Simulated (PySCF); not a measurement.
## `[NH](BC=C)[PbH3]`, C2H8BNPb: shieldings with and without spin–orbit coupling

Molfile (atoms numbered from 1):
```
C2H8BNPb
     RDKit          3D

 13 12  0  0  0  0  0  0  0  0999 V2000
   -2.4630    0.8034    0.2510 C   0  0  0  0  0  0  0  0  0  0  0  0
   -1.8846   -0.3755    0.5202 C   0  0  0  0  0  0  0  0  0  0  0  0
   -0.4103   -0.7424    0.1255 B   0  0  0  0  0  0  0  0  0  0  0  0
    0.6027    0.2173    0.1152 N   0  0  0  0  0  0  0  0  0  0  0  0
    2.6371   -0.1228   -0.5163 Pb  0  0  0  0  0  4  0  0  0  0  0  0
   -1.9198    1.6065   -0.2627 H   0  0  0  0  0  0  0  0  0  0  0  0
   -3.5062    1.0232    0.5039 H   0  0  0  0  0  0  0  0  0  0  0  0
   -2.5084   -1.1428    0.9989 H   0  0  0  0  0  0  0  0  0  0  0  0
   -0.1320   -1.8861   -0.1886 H   0  0  0  0  0  0  0  0  0  0  0  0
    0.3751    1.1620    0.4158 H   0  0  0  0  0  0  0  0  0  0  0  0
    2.6222   -1.7706   -1.0990 H   0  0  0  0  0  0  0  0  0  0  0  0
    2.9633    1.0741   -1.7649 H   0  0  0  0  0  0  0  0  0  0  0  0
    3.6502    0.1263    0.9004 H   0  0  0  0  0  0  0  0  0  0  0  0
  1  2  2  0
  2  3  1  0
  3  4  1  0
  4  5  1  0
  1  6  1  0
  1  7  1  0
  2  8  1  0
  3  9  1  0
  4 10  1  0
  5 11  1  0
  5 12  1  0
  5 13  1  0
M  END
```

[PySCF 2.14.0: GIAO shieldings; PBE0/pcJ-1 (dyall-v2z on Pb), no solvent, Gaussian nuclear model, PBE0-D3(BJ)/def2-SVP geometry]

Equivalent atoms are averaged.

Isotropic shieldings, non-relativistic:
```json
{"atoms": "Pb5", "σ (ppm)": "6113"}
{"atoms": "N4", "σ (ppm)": "170.2"}
{"atoms": "C1", "σ (ppm)": "49.2"}
{"atoms": "C2", "σ (ppm)": "29.8"}
{"atoms": "B3", "σ (ppm)": "59.1"}
{"atoms": "H6", "σ (ppm)": "25.46"}
{"atoms": "H7", "σ (ppm)": "25.48"}
{"atoms": "H8", "σ (ppm)": "24.65"}
{"atoms": "H9", "σ (ppm)": "26.24"}
{"atoms": "H10", "σ (ppm)": "28.23"}
{"atoms": "H11/H12/H13", "σ (ppm)": "26.93"}
```

Task: Give the shieldings of the two-component calculation and the changes.

Result: 
```csv
atoms,place against the nearest atom past Zn,scalar change,spin change,"σ, full (ppm)"
Pb5,itself,-135,+5510,11488
N4,bonded,-24.2,+10.1,156.1
C1,4 bonds away,+0.1,+1.5,50.7
C2,3 bonds away,+0.7,-0.2,30.4
B3,2 bonds away,+1.6,-1.0,59.7
H6,5 bonds away,+0.02,-0.04,25.44
H7,5 bonds away,+0.02,-0.05,25.45
H8,4 bonds away,+0.01,+0.02,24.68
H9,3 bonds away,+0.05,-0.44,25.85
H10,2 bonds away,-0.69,-0.73,26.80
H11/H12/H13,bonded,-1.56,-6.04,19.34
```

Scalar change: spin-free X2C less non-relativistic. Spin change: spin–orbit X2C less spin-free X2C; at a heavy nucleus it also holds the spin-dependent field terms, which shield all compounds of the element alike (a few ppm at F already). Among H and C the largest spin change is at H11/H12/H13 (bonded): deshielded by 6.04 ppm, so its chemical shift rises against a spin-free estimate.

Task: How much does spin–orbit coupling lower the total energy, and what happens to the HOMO–LUMO gap?

Result: With screened-nuclear spin–orbit coupling the energy falls by 674.1 eV, nearly all of it in the cores of the heavy atoms; the gap goes from 6.34 to 6.35 eV.

Cost: 3 timed runs behind this (PBE0/pcJ-1 Pb:dyall-v2z NMR shielding; inputs of 13 atoms) needed 1.7 to 5.9 min of wall time each, on one thread of AMD EPYC 9R14. The hosts were shared with other jobs, which can slow a run.
